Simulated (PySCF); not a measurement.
The PySCF input:
```python
from pyscf import gto, scf, dft

mol = gto.Mole()
mol.atom = '''
    Si    0.000000   -0.000000   -0.000000
    H     0.028744    1.072285    1.066288
    H    -0.027528   -1.065933    1.072670
    H     0.027528    1.065933   -1.072670
    H    -0.037368   -1.393971   -1.386174
'''
mol.basis = '6-31g'
mol.charge = 1
mol.spin = 1
mol.verbose = 4
mol.build()

mf = dft.UKS(mol)
mf.xc = 'tpss'
mf.kernel()
```

### Question
Estimate the total energy that TPSS/6-31G (PySCF) returns for this input.

### Answer
-291.3808 Eh

### Question
What HOMO energy does TPSS/6-31G give?

### Answer
-13.31 eV

### Question
Estimate the nuclear repulsion energy that TPSS/6-31G returns for this input.

### Answer
19.7111 Eh

### Question
Estimate the <S^2> that TPSS/6-31G returns for this input.

### Answer
0.772

### Question
Estimate the number of basis functions that TPSS/6-31G returns for this input.

### Answer
21

These values belong to the state on which the SCF converged, which isn't shown to be the lowest.
